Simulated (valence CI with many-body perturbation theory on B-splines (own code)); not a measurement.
Md⁹⁶⁺: E2, M1, M2 decay

Computed by valence CI with perturbative core correlation (CI+MBPT): three valence electrons over a frozen Dirac-Fock core [He], a basis of 11 s, 11 p, 9 d, 7 f, 5 g, 2 h, 1 i functions for each j, with the one-electron correlation potential Σ1 (screened to all orders), the two-electron term Σ2, the three-electron term Σ3, Breit, model QED; selected single and double excitations, second order for the rest (own B-spline code, finite nucleus).

The last digits are not significant, and no measured levels were compared; by estimate large intervals hold to a few tenths of a per cent, small ones and those within an open d or f shell to about a per cent.

Lines 1 to 41 of 41 in falling wavelength, among levels below 259550 × 10³ cm⁻¹, chosen from the decays that carry over 1 % of a level's rate. Wavelengths and rates use the calculated energies. Electric multipoles are in the length gauge, E1 and E2 with the static RPA response of the core. S is in atomic units (e²a₀⁴ for E2 and M2, e²a₀⁶ for E3), for M1 in squared Bohr magnetons. Weak lines are less certain than strong ones. Lines between different terms over intervals too small for the method are left out, as are lines whose strength nearly cancels. The highest levels of a list are the least certain.

Levels are named by their leading jj configuration (3d3/2^4 stands for four electrons in 3d with j = 3/2), which in mixed levels can hold well under half, so a name can repeat and another be missing. Letters in brackets count levels of one name in rising energy.

```tsv
λ vac (Å)	Upper	Lower	Type	A (s⁻¹)	S (a.u.)
1.938	(2s 2p1/2 2p3/2) J=3/2 [a]	(2s 2p1/2^2) J=1/2	M1	1.29e+12	1.39e+00
1.926	(2s 2p1/2 2p3/2) J=5/2	(2s 2p1/2^2) J=1/2	E2	3.19e+10	4.53e-06
1.903	(2s 2p3/2 3p3/2) J=7/2	(2s 2p1/2 3p3/2) J=5/2	M1	1.15e+12	2.36e+00
1.901	(2s 2p3/2^2) J=5/2	(2s 2p1/2 2p3/2) J=5/2	M1	1.07e+12	1.64e+00
1.896	(2s^2 2p3/2) J=3/2	(2s^2 2p1/2) J=1/2	M1	1.13e+12	1.14e+00
1.896	(2s^2 2p3/2) J=3/2	(2s^2 2p1/2) J=1/2	E2	4.18e+10	3.65e-06
1.793	(2s 2p1/2 2p3/2) J=5/2	(2s^2 2p1/2) J=1/2	M2	6.81e+09	6.75e-07
0.7457	(2s 2p1/2 3p1/2) J=1/2 [a]	(2s 2p1/2 2p3/2) J=3/2 [a]	E2	1.42e+13	5.86e-06
0.7437	(2s^2 3p1/2) J=1/2	(2s^2 2p3/2) J=3/2	E2	1.83e+13	7.42e-06
0.7437	(2s^2 3p1/2) J=1/2	(2s^2 2p3/2) J=3/2	M1	1.74e+12	5.32e-02
0.7437	(2s 2p3/2 3p1/2) J=3/2 [a]	(2s 2p3/2^2) J=5/2	E2	8.70e+12	7.07e-06
0.6740	(2s 2p3/2 3p3/2) J=7/2	(2s 2p3/2^2) J=3/2	E2	7.66e+11	7.61e-07
0.6719	(2s 2p1/2 3p3/2) J=5/2	(2s 2p1/2 2p3/2) J=3/2 [b]	E2	2.63e+12	1.93e-06
0.6677	(2s 2p3/2 3p3/2) J=7/2	(2s 2p3/2^2) J=5/2	E2	7.33e+12	6.94e-06
0.6674	(2s 2p1/2 3p3/2) J=5/2	(2s 2p1/2 2p3/2) J=5/2	E2	5.71e+12	4.05e-06
0.6672	(2s 2p1/2 3p3/2) J=3/2 [a]	(2s 2p1/2 2p3/2) J=3/2 [a]	E2	7.52e+12	3.55e-06
0.6665	(2s^2 3p3/2) J=3/2	(2s^2 2p3/2) J=3/2	E2	1.03e+13	4.84e-06
0.6659	(2s 2p1/2 3p3/2) J=5/2	(2s 2p1/2 2p3/2) J=3/2 [a]	E2	1.09e+12	7.64e-07
0.4963	(2s 2p1/2 3p3/2) J=3/2 [a]	(2s 2p1/2^2) J=1/2	E2	5.02e+12	5.40e-07
0.4956	(2s 2p1/2 3p3/2) J=5/2	(2s 2p1/2^2) J=1/2	E2	1.01e+13	1.61e-06
0.4941	(2s 2p3/2 3p3/2) J=7/2	(2s 2p1/2 2p3/2) J=5/2	E2	5.12e+12	1.08e-06
0.4941	(2s 2p3/2 3p3/2) J=7/2	(2s 2p1/2 2p3/2) J=5/2	M1	9.88e+11	3.53e-02
0.4933	(2s 2p3/2 3p3/2) J=7/2	(2s 2p1/2 2p3/2) J=3/2 [a]	E2	8.79e+12	1.84e-06
0.4931	(2s^2 3p3/2) J=3/2	(2s^2 2p1/2) J=1/2	E2	1.33e+13	1.38e-06
0.4931	(2s^2 3p3/2) J=3/2	(2s^2 2p1/2) J=1/2	M1	9.61e+11	1.71e-02
0.4925	(2s 2p1/2 4p3/2) J=5/2	(2s 2p1/2 2p3/2) J=5/2	E2	3.40e+12	5.27e-07
0.4919	(2s^2 4p3/2) J=3/2	(2s^2 2p3/2) J=3/2	E2	4.47e+12	4.60e-07
0.4874	(2s^2 4f5/2) J=5/2	(2s^2 2p3/2) J=3/2	E2	1.43e+13	2.10e-06
0.4857	(2s^2 4f7/2) J=7/2	(2s^2 2p3/2) J=3/2	E2	4.20e+13	8.11e-06
0.4857	(2s 2p1/2 3d3/2) J=3/2 [a]	(2s^2 2p1/2) J=1/2	E2	2.29e+13	2.21e-06
0.4850	(2s 2p1/2 3d3/2) J=5/2	(2s^2 2p1/2) J=1/2	E2	7.04e+13	1.01e-05
0.4847	(2p1/2^2 3d3/2) J=3/2	(2s 2p1/2^2) J=1/2	E2	9.44e+13	9.02e-06
0.4847	(2s 2p3/2 3d3/2) J=7/2	(2s^2 2p3/2) J=3/2	E2	7.47e+13	1.43e-05
0.4771	(2p1/2^2 3p3/2) J=3/2	(2s^2 2p1/2) J=1/2	E2	2.58e+13	2.27e-06
0.4764	(2s 2p1/2 3d5/2) J=5/2 [b]	(2s^2 2p1/2) J=1/2	E2	9.84e+13	1.29e-05
0.4763	(2p1/2^2 3d5/2) J=5/2	(2s 2p1/2^2) J=1/2	E2	9.48e+13	1.24e-05
0.4761	(2s 2p1/2 3d5/2) J=3/2	(2s^2 2p1/2) J=1/2	E2	9.58e+13	8.37e-06
0.3922	(2s 2p1/2 4p3/2) J=5/2	(2s 2p1/2^2) J=1/2	E2	4.81e+12	2.39e-07
0.3906	(2s^2 4p3/2) J=3/2	(2s^2 2p1/2) J=1/2	E2	6.08e+12	1.97e-07
0.3877	(2s^2 4f5/2) J=5/2	(2s^2 2p1/2) J=1/2	E2	3.47e+13	1.63e-06
0.3861	(2s 2p1/2 4d3/2) J=5/2	(2s^2 2p1/2) J=1/2	E2	1.56e+13	7.18e-07
```

Cost: the run behind this needed 2.4 min (wall time) on one thread of Intel Xeon Platinum 8259CL (Skylake/Cascade Lake). The host was shared, so the time is rough.
